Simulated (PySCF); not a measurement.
## Ionisation energy of Np(70+) by level of theory

Np(70+) [Ar] 3d5 [3d3/2^4 3d5/2^1, M_J = 5/2] → Np(71+) [Ar] 3d4 [3d3/2^4, M_J = 0], as a difference of total energies. Calculation: PySCF 2.14, in an even-tempered Gaussian basis (15 s from 25 bohr⁻², ratio 2.8; 13 p from 33 bohr⁻², ratio 2.8; 8 d from 33 bohr⁻², ratio 2.8; 3 f from 110 bohr⁻², ratio 3); the two-component X2C-1e Hamiltonian. Correlated levels: [Ne] frozen; the 72 highest virtual spinors dropped. "Screened" scales the spin-orbit matrix elements by Boettger's factors to mimic the two-electron term; Breit and QED terms are absent.

```csv
method,ionisation energy (eV)
GHF (spin-free),8609.1
GMP2 (spin-free),8609.0
GHF (screened spin-orbit),8488.6
GMP2 (screened spin-orbit),8488.5
```

Breit and QED terms and the two-electron picture change are absent.

The spin-free rows relax to the high-spin LS determinant and lack the spin-orbit shift.

The labels give the starting determinants; with spin-orbit coupling the two ends relaxed to ⟨J²⟩ = 8.75, ⟨L²⟩ = 7.27, ⟨S²⟩ = 2.65 and ⟨J²⟩ = 0.00, ⟨L²⟩ = 2.57, ⟨S²⟩ = 2.57.

For comparison: 8480 ± 60 eV (theoretical estimate listed by NIST; NIST Atomic Spectra Database, ionization energies).
